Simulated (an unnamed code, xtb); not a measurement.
One start relaxed at several levels (xtb for GFN2-xTB, else the unnamed code in def2-TZVP; the unnamed code runs restricted): C2H12Si3 (intended: SMILES C[C@H]([SiH3])[SiH2][SiH3]), bond C1-C2 stretched by 1.4 A.

```xyz
17

C      1.6480    -1.8371    -1.0203
C      0.2441    -0.0365     0.8117
Si    -0.4526    -0.9917     2.2654
Si    -1.1602     0.8495    -0.0606
Si    -0.3529     2.2064    -1.6411
H      0.9541    -2.6000    -1.4347
H      2.4745    -2.3542    -0.4880
H      2.0913    -1.2607    -1.8594
H      0.9555     0.7229     1.1989
H     -1.1313    -0.0644     3.1829
H      0.6426    -1.6669     2.9769
H     -1.4131    -1.9943     1.7805
H     -2.0644    -0.1369    -0.6702
H     -1.9076     1.6561     0.9158
H      0.3606     1.4111    -2.6512
H      0.5746     3.1679    -1.0275
H     -1.4633     2.9285    -2.2791
```
Charge 0, spin multiplicity 1.

Bonds are judged by distance (1.2 times the sum of covalent radii, 1.32 for bridging hydrogen, 1.5 where pieces are held stiffly; atoms across a flat four-ring of two O, N, S or halogen bridges, and doubly bridged s-block atoms, are not joined).

```csv
level,first stationary point,lowering from it (kcal/mol),final structure,point group,C–C bonds (Å),C–Si bonds (Å),Si–Si bonds (Å),lowest mode (cm⁻¹),"rough cost (core-s, shared machine)"
GFN2-xTB,minimum,0.0,same bonds,C1,1.529,1.905 to 1.913,2.311,43,-
PBE,minimum,0.0,same bonds,C1,1.544,1.893 to 1.900,2.355,33,800
PBE0,minimum,0.0,same bonds,C1,?,?,?,32,1000
```

Estimate the withheld PBE0 entries.


- PBE0, C–C bonds (Å): 1.535
- PBE0, C–Si bonds (Å): 1.880 to 1.886
- PBE0, Si–Si bonds (Å): 2.346

GFN2-xTB: Another start of this set ends 2.55 kcal/mol lower at this level (C[SiH2]C([SiH3])[SiH3]; C1).
PBE: Another start of this set ends 12.4 kcal/mol lower at this level (C[SiH2]C([SiH3])[SiH3]; C1).
PBE0: Another start of this set ends 13.9 kcal/mol lower at this level (C[SiH2]C([SiH3])[SiH3]; C1).
